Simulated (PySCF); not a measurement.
Field gradients from PBE0/pcSseg-1 densities (PySCF, non-relativistic) at GFN2-xTB geometries, isolated species, one conformer each; χzz is the principal value of largest magnitude, with Q(14N) = 0.02044 b, Q(17O) = −0.0256 b. GFN2-xTB bond lengths can be off by several hundredths of an ångström, more for odd bonds, and the gradients follow them. These gradients aren't converged with respect to the basis.

Task: Rank these 14N sites by the size of the quadrupole coupling, smallest first.
A. N4 (pyridine-type nitrogen) in `[CH3:1][CH2:2][n:3]1[n:4][c:5]2[cH:6][cH:7][cH:8][cH:9][c:10]2[n:11]1`
B. The silicon-bound nitrogen of `N[Si@H](P)O[SiH2][SiH3]`
C. N2 (pyrrole-type nitrogen) in `[CH3:1][n:2]1[cH:3][c:4]([S:5]([CH3:6])(=[O:7])=[O:8])[cH:9][n:10]1`
D. The pyridine-type nitrogen of `CC(=O)c1cnccp1`
E. The aniline-type nitrogen of `Cc1ocpc1N(C)C`
F. The pyrrole-type nitrogen of `O=Cc1[nH]ccp1`

Result: F (2.307 MHz), C (3.147 MHz), B (4.428 MHz), A (4.635 MHz), D (5.571 MHz), E (6.090 MHz).

Task: These 17O couplings (χzz in MHz, η) are listed in rising order: (-8.542, 0.08); (-8.068, 0.14); (-6.428, 0.19); (-5.218, 0.11); (11.58, 0.44). Assign them to: the furan-type oxygen of `Cc1ocpc1N(C)C`; the sulfonyl oxygen of `Cn1cc(S(C)(=O)=O)cn1`; the phosphoryl oxygen of `C/C=C\[P@H](=O)CCC#N`; the ketone oxygen of `C[C@H](C(=O)C[SiH3])C(Cl)(Cl)Cl`; the siloxane oxygen of `N[Si@H](P)O[SiH2][SiH3]`.

Result: -8.542 MHz, η 0.08: the furan-type oxygen of `Cc1ocpc1N(C)C`; -8.068 MHz, η 0.14: the sulfonyl oxygen of `Cn1cc(S(C)(=O)=O)cn1`; -6.428 MHz, η 0.19: the siloxane oxygen of `N[Si@H](P)O[SiH2][SiH3]`; -5.218 MHz, η 0.11: the phosphoryl oxygen of `C/C=C\[P@H](=O)CCC#N`; 11.58 MHz, η 0.44: the ketone oxygen of `C[C@H](C(=O)C[SiH3])C(Cl)(Cl)Cl`.

All sites together:

```tsv
nucleus	site	Vzz (au)	η	χzz (MHz)
14N	N2 (pyrrole-type nitrogen) in [CH3:1][n:2]1[cH:3][c:4]([S:5]([CH3:6])(=[O:7])=[O:8])[cH:9][n:10]1	-0.655	0.40	-3.147
14N	N4 (pyridine-type nitrogen) in [CH3:1][CH2:2][n:3]1[n:4][c:5]2[cH:6][cH:7][cH:8][cH:9][c:10]2[n:11]1	-0.965	0.60	-4.635
14N	the pyridine-type nitrogen of CC(=O)c1cnccp1	-1.160	0.35	-5.571
14N	the pyrrole-type nitrogen of O=Cc1[nH]ccp1	-0.480	0.07	-2.307
14N	the silicon-bound nitrogen of N[Si@H](P)O[SiH2][SiH3]	-0.922	0.35	-4.428
14N	the aniline-type nitrogen of Cc1ocpc1N(C)C	-1.268	0.05	-6.090
17O	the furan-type oxygen of Cc1ocpc1N(C)C	1.420	0.08	-8.542
17O	the sulfonyl oxygen of Cn1cc(S(C)(=O)=O)cn1	1.341	0.14	-8.068
17O	the phosphoryl oxygen of C/C=C\[P@H](=O)CCC#N	0.867	0.11	-5.218
17O	the ketone oxygen of C[C@H](C(=O)C[SiH3])C(Cl)(Cl)Cl	-1.925	0.44	11.58
17O	the siloxane oxygen of N[Si@H](P)O[SiH2][SiH3]	1.069	0.19	-6.428
```

Cost: 8 timed runs behind this (PBE0/pcSseg-1 NMR shielding; inputs of 11 to 20 atoms) needed 21 s to 3.6 min of wall time each (median 41 s), on one thread of various Arm Neoverse and Intel Xeon processors (where recorded). Some hosts were shared, so the times are rough.
